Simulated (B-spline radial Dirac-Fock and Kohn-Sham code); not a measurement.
Core and valence levels of Po⁺

System: polonium as Po⁺, 1s2 2s2 2p6 3s2 3p6 3d10 4s2 4p6 4d10 4f14 5s2 5p6 5d10 6s2 6p3; nuclear rms radius 5.5628 fm (A = 209).

Input file task.json (cfg lists n, l and occupation; rrms is the nuclear radius in fm):

```json
{"items": [{
  "Z": 84,
  "q": 1,
  "cfg": [[1, 0, 2], [2, 0, 2], [2, 1, 6], [3, 0, 2], [3, 1, 6], [3, 2, 10], [4, 0, 2], [4, 1, 6], [4, 2, 10], [4, 3, 14], [5, 0, 2], [5, 1, 6], [5, 2, 10], [6, 0, 2], [6, 1, 3]],
  "A": 209,
  "rrms": 5.5628,
  "do": ["binding"]
}]}
```

Run with: `python xray_run.py task.json out`

Model: ΔSCF Dirac-Fock with Breit, self-energy and vacuum polarisation, finite nucleus, configuration average. Program: a radial B-spline solver. Electron correlation is not included. Energies are counted from the vacuum level. Subshells whose hole state is unreliable or did not converge are left out.

All terms are in eV, carry their sign (relaxation lowers the binding energy) and add up to the binding energy; ⟨r⟩ is the mean radius of the orbital in the initial state.

| subshell | −ε (Koopmans) | relaxation | Gaunt | retardation | self-energy | vacuum polarisation | binding energy | ⟨r⟩ (bohr) |
| --- | --- | --- | --- | --- | --- | --- | --- | --- |
| K (1s) | 93745.5 | -97.46 | -387.22 | 36.62 | -238.37 | 52.55 | 93111.7 | 0.016 |
| L1 (2s) | 17080.3 | -58.59 | -44.75 | 3.32 | -36.74 | 7.70 | 16951.2 | 0.065 |
| L2 (2p1/2) | 16388.5 | -63.83 | -76.35 | 7.77 | -1.74 | 0.61 | 16254.9 | 0.053 |
| L3 (2p3/2) | 13928.5 | -59.25 | -50.40 | 11.40 | -3.13 | -0.25 | 13826.9 | 0.062 |
| M1 (3s) | 4226.0 | -33.02 | -8.37 | 0.58 | -8.57 | 1.76 | 4178.4 | 0.168 |
| M2 (3p1/2) | 3914.7 | -34.41 | -14.59 | 1.25 | -0.59 | 0.15 | 3866.6 | 0.159 |
| M3 (3p3/2) | 3355.3 | -31.87 | -9.20 | 2.21 | -0.79 | -0.08 | 3315.6 | 0.175 |
| M4 (3d3/2) | 2852.8 | -35.21 | -6.40 | 0.59 | 0.60 | -0.08 | 2812.3 | 0.152 |
| M5 (3d5/2) | 2735.7 | -34.35 | -4.38 | 0.65 | 0.29 | -0.08 | 2697.8 | 0.157 |
| N1 (4s) | 1030.1 | -14.58 | -1.73 | 0.11 | -2.17 | 0.45 | 1012.2 | 0.370 |
| N2 (4p1/2) | 893.2 | -14.66 | -3.14 | 0.26 | -0.10 | 0.03 | 875.6 | 0.371 |
| N3 (4p3/2) | 752.6 | -13.22 | -1.75 | 0.49 | -0.15 | -0.03 | 737.9 | 0.404 |
| N4 (4d3/2) | 530.2 | -13.23 | -0.87 | 0.06 | 0.17 | -0.03 | 516.3 | 0.407 |
| N5 (4d5/2) | 503.7 | -12.80 | -0.42 | 0.08 | 0.10 | -0.02 | 490.7 | 0.418 |
| N6 (4f5/2) | 212.9 | -12.99 | 0.25 | -0.08 | 0.14 | -0.02 | 200.2 | 0.425 |
| N7 (4f7/2) | 206.7 | -12.76 | 0.44 | -0.08 | 0.12 | -0.02 | 194.4 | 0.431 |
| O1 (5s) | 205.7 | -4.81 | -0.27 | 0.01 | -0.45 | 0.09 | 200.3 | 0.818 |
| O3 (5p3/2) | 127.5 | -3.92 | -0.22 | 0.08 | 0.00 | -0.01 | 123.4 | 0.951 |
| O4 (5d3/2) | 53.42 | -3.07 | -0.01 | -0.01 | 0.05 | -0.01 | 50.37 | 1.144 |
| O5 (5d5/2) | 49.75 | -2.89 | 0.05 | -0.01 | 0.04 | -0.01 | 46.93 | 1.183 |
| P1 (6s) | 29.74 | -0.68 | -0.02 | 0.00 | -0.06 | 0.01 | 28.98 | 2.066 |
| P2,3 (6p) | 16.85 | -0.39 | -0.02 | 0.01 | 0.01 | 0.00 | 16.45 | 2.724 |

For the deepest level, K (1s), the Breit terms make up -0.377 % of the binding energy, QED -0.200 % and orbital relaxation -0.105 %.

Going to the tabulated ground configuration of the next ion removes an electron from P2,3 (6p), computed at 16.45 eV. NIST lists 19.3 ± 1.7 eV as the ionisation energy of this species (semi-empirical), +2.85 eV from the computed value. Where a p, d or f shell is open in either ion the computed value averages over both j values and all terms, while the table refers to the lowest levels; that difference holds spin-orbit splitting (largest in heavy or highly charged ions), term energies where several electrons share open shells, and correlation, and it can reach 10 % or more.
